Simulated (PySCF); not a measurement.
Ti(SMe)4, C4H12S4Ti (singlet state).
Geometry (PBE0-D3(BJ)/def2-SVP, Å), atoms numbered from 1 in this order:
```
atom  x, y, z in Å
Ti1    0.1061    0.1311   -0.0082
S2     0.0949   -0.1186    2.2558
C3     0.3191   -1.9200    2.4482
H4     0.9969   -2.3215    1.6846
H5    -0.6512   -2.4303    2.3774
H6     0.7511   -2.0958    3.4433
S7     2.2439    0.0052   -0.7040
C8     2.0957    0.3744   -2.4880
H9     1.5986   -0.4566   -3.0064
H10    3.1125    0.4959   -2.8858
H11    1.5200    1.2967   -2.6431
S12   -0.8988    1.9325   -0.9117
C13   -0.0333    2.8165    0.4311
H14   -0.7576    3.2337    1.1431
H15    0.5908    3.6132    0.0050
H16    0.6555    2.1625    1.0131
S17   -0.8303   -1.6547   -0.9952
C18   -2.5153   -1.3082   -0.3677
H19   -2.5112   -0.5369    0.4187
H20   -2.9232   -2.2363    0.0557
H21   -3.1510   -0.9670   -1.1955
```

The calculation used TDDFT wB97X-D/def2-SVPD, vertical, gas phase, core orbitals frozen in the response (PySCF).

Kohn–Sham orbitals with the atoms that hold most of them (Löwdin shares over 4%, at most four atoms; ? is withheld):

```
orbital  ε (eV)                              atoms
 HOMO-3   -9.32  S17 27%, S12 23%, Ti1 15%, S2 11%
 HOMO-2   -9.29   S7 23%, S2 17%, S12 14%, S17 13%
 HOMO-1   -8.83                                  ?
   HOMO   -8.80     S7 40%, S12 28%, S17 7%, C8 6%
   LUMO   -0.81                                  ?
 LUMO+1   -0.58     Ti1 70%, S2 8%, S12 7%, S17 6%
 LUMO+2   -0.22    Ti1 61%, S12 11%, S17 9%, S7 6%
```

Give the leading atoms of the HOMO-1.

S2 (bonded to C and Ti) 44%; S17 (bonded to C and Ti) 24%; S7 (bonded to C and Ti) 8%; C3 (bonded to S and 3 H) 7%. By element: sulfur 75% or more, carbon 7% or more.

Which atoms hold the LUMO, and with what shares?

Ti1 (bonded to 4 S) 73%; S7 (bonded to C and Ti) 10%; S2 (bonded to C and Ti) 4%. By element: titanium 73%, sulfur 14% or more.

The HOMO–LUMO gap is 7.99 eV. Where does the response calculation put the lowest singlet, and from which orbitals?

S1 is at 3.26 eV (f = 0.0009), 4.72 eV below the gap, made of HOMO-1→LUMO (55%), HOMO→LUMO (33%). Its leading pair isn't HOMO and LUMO; the energies of that pair differ by 8.02 eV. Without the coupling terms of the response equations the lowest excitation would equal the gap.

For S1 the Löwdin share of titanium is at most 8% in HOMO-1 and 73% in LUMO (ligand-to-metal charge transfer by this measure).

Next come S2 at 3.35 eV (f 0.016), HOMO→LUMO (44%), HOMO-1→LUMO (30%), HOMO→LUMO+1 (15%); S3 at 3.56 eV (f 0.0059), HOMO-3→LUMO (33%), HOMO-1→LUMO+1 (23%), HOMO-2→LUMO (16%); S4 at 3.60 eV (f 0.0085), HOMO-3→LUMO (44%), HOMO→LUMO+1 (24%), HOMO→LUMO (13%); S5 at 3.71 eV (f 0.021), HOMO-2→LUMO (36%), HOMO→LUMO+1 (32%).

Run time: the TDDFT wB97X-D/def2-SVPD run behind this (21 atoms in its input) needed 88 s (wall time) on 2 threads of Intel Xeon 6975P-C, with a peak memory of 2.3 GiB. The host was shared, so the time is rough.
